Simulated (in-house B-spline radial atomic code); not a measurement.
Checks on a self-consistent run for Ra⁶⁷⁺, [He] 2s2 (2p1/2)2 (2p3/2)3 3s2 3p6 3d4. Computed with a B-spline radial code for spherical atoms: Dirac-Hartree-Fock, average of the jj configuration, Fermi nucleus of rms radius 5.7211 fm.

| orbital | q | ε (Eh) | <1/r> | <r²> | small-component weight |
| --- | --- | --- | --- | --- | --- |
| 1s1/2 | 2 | -4048.03986 | 113.437 | 0.000295928 | 0.1149 |
| 2s1/2 | 2 | -903.32985 | 28.7119 | 0.00430666 | 0.027325 |
| 2p1/2 | 2 | -879.43966 | 28.5979 | 0.00298772 | 0.027342 |
| 2p3/2 | 3 | -763.91811 | 21.8292 | 0.00413918 | 0.023569 |
| 3s1/2 | 2 | -345.93108 | 11.055 | 0.0255746 | 0.010245 |
| 3p1/2 | 2 | -335.44894 | 10.9542 | 0.0227914 | 0.010158 |
| 3p3/2 | 4 | -305.51976 | 9.20141 | 0.0276138 | 0.009266 |
| 3d3/2 | 1.6 | -292.39386 | 9.05054 | 0.0201366 | 0.0090142 |
| 3d5/2 | 2.4 | -285.73055 | 8.65941 | 0.0214353 | 0.0087485 |

Electron-electron repulsion V_ee = 1973.2827 hartree.

Problem. What total energy follows from the eigenvalues?

Solution. The eigenvalues count the repulsion twice, so E = Σqε - V_ee = -17691.796 - 1973.283 = -19665.078 hartree; the run printed -19665.078.

Problem. Does the Dirac virial theorem hold?

Solution. For a point nucleus E = -2c²Σq·w, with w the small-component weight. Here Σq·w = 0.52313 and c = 137.0360, so the ratio E/(-2c²Σq·w) is 1.000881; the finite nucleus accounts for the departure from 1.

Problem. What diamagnetic shielding (Lamb formula) and susceptibility (Langevin formula) do the radii give?

Solution. σ = (α²/3)Σq<1/r> = 523.068/(3·137.036²) = 9284.7 ppm, and χ = -0.79199×10⁻⁶·Σq<r²> = -0.2522×10⁻⁶ cm³/mol with Σq<r²> = 0.31845 bohr². Both are non-relativistic formulas without the paramagnetism of open shells; for so heavy an element the full relativistic shielding is larger by tens of per cent and can be twice as large.

Time and hardware: the calculation behind this took 0.31 s on one thread (processor not recorded).
